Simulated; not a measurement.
Q: The mean radii <r> (bohr) of the occupied orbitals of an atom or ion are listed with their occupations. All-electron calculation, scalar-relativistic Kohn-Sham, r2SCAN, spin-polarised, spherical densities, finite nucleus; meta-GGA in the generalised Kohn-Sham scheme; Fermi nuclear charge, rms radius of each element as measured or else 0.836 A^(1/3) + 0.57 fm. Program: a radial shooting solver on a logarithmic mesh with Libxc functionals.

| orbital | occ. | <r> |
|---|---|---|
| 1s up | 1 | 0.01529 |
| 1s down | 1 | 0.01529 |
| 2s up | 1 | 0.06430 |
| 2s down | 1 | 0.06430 |
| 2p up | 3 | 0.05883 |
| 2p down | 3 | 0.05883 |
| 3s up | 1 | 0.1658 |
| 3s down | 1 | 0.1658 |
| 3p up | 3 | 0.1684 |
| 3p down | 3 | 0.1684 |
| 3d up | 5 | 0.1529 |
| 3d down | 5 | 0.1529 |
| 4s up | 1 | 0.3632 |
| 4s down | 1 | 0.3632 |
| 4p up | 3 | 0.3880 |
| 4p down | 3 | 0.3880 |
| 4d up | 5 | 0.4062 |
| 4d down | 5 | 0.4062 |
| 4f up | 7 | 0.4179 |
| 4f down | 7 | 0.4178 |
| 5s up | 1 | 0.7910 |
| 5s down | 1 | 0.7912 |
| 5p up | 3 | 0.8961 |
| 5p down | 3 | 0.8962 |
| 5d up | 5 | 1.124 |
| 5d down | 5 | 1.121 |
| 6s up | 1 | 1.974 |
| 6s down | 1 | 1.967 |
| 6p up | 3 | 2.606 |
| 6p down | 2 | 2.633 |

Name the element and its charge. Open shells, if any, are filled with parallel spins first.

A: Z = 85, astatine, charge 0: At in [Hg] 6p5. The 1s radius gives Z: for a bare nucleus <r> = (2 gamma + 1)/(2Z) with gamma = sqrt(1 - (Z/c)^2), 0.01511 bohr for Z = 85, and screening makes it slightly larger (0.01529 here). The occupations add up to 85, and the charge is Z minus that.

Run time: the run behind this took 0.23 s on one thread (processor not recorded).
